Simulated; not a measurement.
Results of a calculation; reference values are marked as such.
Lv, 116 electrons, occupied as [Rn] 5f14 6d10 7p4 6f2 (a chosen configuration; the ground configuration is not known).

Code: a radial shooting solver on a logarithmic mesh with Libxc functionals. Model: scalar-relativistic Kohn-Sham, PBE, spin-polarised, spherical densities, point nucleus; open shells are filled with parallel spins first (spin-orbit coupling, left out, can overturn this in heavy ions).

Energy parts (hartree):
part                        energy
total                  -51904.9233
kinetic                 73390.3749
electron-nucleus      -142626.7484
Hartree                 18065.8062
exchange-correlation     -734.3559

Orbitals (lengths in bohr, moments of r in powers of bohr; r(90%) holds 90 % of the orbital's charge):
orbital,occ.,eigenvalue (hartree),r(90%)
1s up,1,-7888.590,0.0174
1s down,1,-7888.589,0.0174
2s up,1,-1638.408,0.0605
2s down,1,-1638.408,0.0605
2p up,3,-1180.212,0.0654
2p down,3,-1180.212,0.0654
3s up,1,-443.1433,0.148
3s down,1,-443.1426,0.148
3p up,3,-321.9270,0.168
3p down,3,-321.9263,0.168
3d up,5,-257.0864,0.160
3d down,5,-257.0858,0.160
4s up,1,-129.5600,0.305
4s down,1,-129.5592,0.305
4p up,3,-90.57260,0.352
4p down,3,-90.57179,0.352
4d up,5,-65.94922,0.372
4d down,5,-65.94836,0.372
4f up,7,-43.79274,0.363
4f down,7,-43.79190,0.363
5s up,1,-35.49613,0.588
5s down,1,-35.49452,0.588
5p up,3,-22.44997,0.696
5p down,3,-22.44850,0.696
5d up,5,-13.35089,0.794
5d down,5,-13.34911,0.794
6s up,1,-7.64604,1.17
6s down,1,-7.64216,1.17
5f up,7,-5.11760,0.955
5f down,7,-5.11521,0.955
6p up,3,-3.95790,1.48
6p down,3,-3.95364,1.48
6d up,5,-1.44070,2.02
6d down,5,-1.42673,2.00
7s up,0,-1.23969,2.66
7s down,0,-1.20076,2.63
7p up,3,-0.52869,3.76
7p down,1,-0.47043,3.81
7d up,0,-0.11483,7.12
7d down,0,-0.07520,7.01
6f up,2,-0.01893,14.3

The highest occupied level is 6f up at -0.515 eV. The configuration is held as typed, so some empty levels lie below it. Spin moment in Bohr magnetons: 4. Summed over all electrons, <r^2> = 260.7 bohr^2, which gives a Langevin (diamagnetic) susceptibility term of -206 x 10^-6 cm^3/mol. The density falls to 0.001 e/bohr^3 at r = 4.78 bohr.

Time and hardware: the run behind this needed 0.75 s (wall time) on one thread (processor not recorded).
